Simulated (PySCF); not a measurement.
C2H2F2, charge +1, doublet, geometry from GFN2-xTB (a state made from the parent by changing its charge; the spin is typed, not shown lowest); DF-MP2/def2-SVP run with PySCF.

This input is right and runs as meant.

Input for PySCF:
```python
from pyscf import gto, scf, mp

mol = gto.Mole()
mol.atom = '''
    C     1.387887   -0.188717   -0.075530
    C     0.013906   -0.001891   -0.000757
    F    -0.824928   -0.962626    0.051386
    F    -0.539468    1.148149    0.022865
    H     2.060325    0.668102   -0.117853
    H     1.808475   -1.194159   -0.092689
'''
mol.basis = 'def2-svp'
mol.charge = 1
mol.spin = 1
mol.verbose = 4
mol.build()

mf = scf.UHF(mol)
mf = mf.density_fit(auxbasis='def2-universal-jkfit')
mf.kernel()

pt = mp.MP2(mf, frozen=4)
pt.kernel()
print('E(MP2) = %.10f' % pt.e_tot)
```

It converges to -275.78368 Eh.

Edit:
```diff
-pt = mp.MP2(mf, frozen=4)
-pt.kernel()
+pt = mp.MP2(mf)
+pt.kernel(4)
 print('E(MP2) = %.10f' % pt.e_tot)
```

### Question
What does the program do after this edit?

### Answer
The core count was passed to kernel() in place of the constructor. The run ends without an error, but with the wrong result: -275.79339 Eh against -275.78368 Eh for the correct input (-6.09 kcal/mol). Signs: MP2 correlation energy -0.6021 Eh in place of -0.5924 Eh.

Edit:
```diff
-pt = mp.MP2(mf, frozen=4)
+pt = mp.MP2(mf, frozen=[1, 2, 3, 4])
 pt.kernel()
```

### Question
What does the program do after this edit?

### Answer
The frozen orbitals were listed from 1, but PySCF counts from 0. The run ends without an error, but with the wrong result: -275.72823 Eh against -275.78368 Eh for the correct input (34.80 kcal/mol). Signs: MP2 correlation energy -0.5370 Eh in place of -0.5924 Eh.

Edit:
```diff
-pt = mp.MP2(mf, frozen=4)
+pt = mf.MP2(frozen=4)
 pt.kernel()
```

### Question
What does the program do after this edit?

### Answer
frozen was passed through mf.MP2(...) on a density-fitted mean field. The run ends without an error, but with the wrong result: -275.79339 Eh against -275.78368 Eh for the correct input (-6.09 kcal/mol). Signs: MP2 correlation energy -0.6021 Eh in place of -0.5924 Eh.

Edit:
```diff
-pt = mp.MP2(mf, frozen=4)
+pt = mp.MP2(mf)
 pt.kernel()
```

### Question
What happens when this is run?

### Answer
frozen was left out, so core electrons are correlated in a valence basis. The run ends without an error, but with the wrong result: -275.79339 Eh against -275.78368 Eh for the correct input (-6.09 kcal/mol). Signs: MP2 correlation energy -0.6021 Eh in place of -0.5924 Eh.
